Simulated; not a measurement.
The numbers below are computed, except where a source is named.
Pu I, configuration [Hg] 5f6 6p5 7s2 6f1 (not the ground configuration).

Code: a radial shooting solver on a logarithmic mesh with Libxc functionals. Model: scalar-relativistic Kohn-Sham, r2SCAN, spin-unpolarised, spherical densities, finite nucleus; meta-GGA in the generalised Kohn-Sham scheme; Fermi nuclear charge, rms radius 5.8948 fm.

Energy parts (eV):
total: -804140.71
kinetic: 953055.39
electron-nucleus: -2041655.80
Hartree: 297808.41
exchange-correlation: -13348.72

Orbitals (lengths in bohr, moments of r in powers of bohr; <r^-3> diverges for s and p1/2; r(max) is where P^2 peaks):
orbital,occ.,eigenvalue (eV),r(max),<r^-3>
1s,2,-122319.3,0.007815,-
2s,2,-23104.28,0.04671,-
2p,6,-19059.67,0.04015,52100
3s,2,-5894.642,0.1323,-
3p,6,-4773.739,0.1356,12770
3d,10,-3828.100,0.1111,1387
4s,2,-1534.737,0.2944,-
4p,6,-1167.605,0.3154,3396
4d,10,-806.4113,0.3184,338.2
4f,14,-428.2738,0.2761,76.11
5s,2,-349.8852,0.6098,-
5p,6,-235.6101,0.6774,812.2
5d,10,-116.5295,0.7622,66.80
5f,6,-9.8638,0.9874,6.786
6s,2,-58.2946,1.296,-
6p,5,-30.8507,1.549,130.0
6f,1,-0.3839,17.30,0.001459
7s,2,-8.6347,3.243,-

The highest occupied level is 6f at -0.384 eV. The electron density at the nucleus is 8.023e+06 e/bohr^3 (large components only).

Time and hardware: the calculation behind this took 0.66 s of wall time on one thread (processor not recorded).
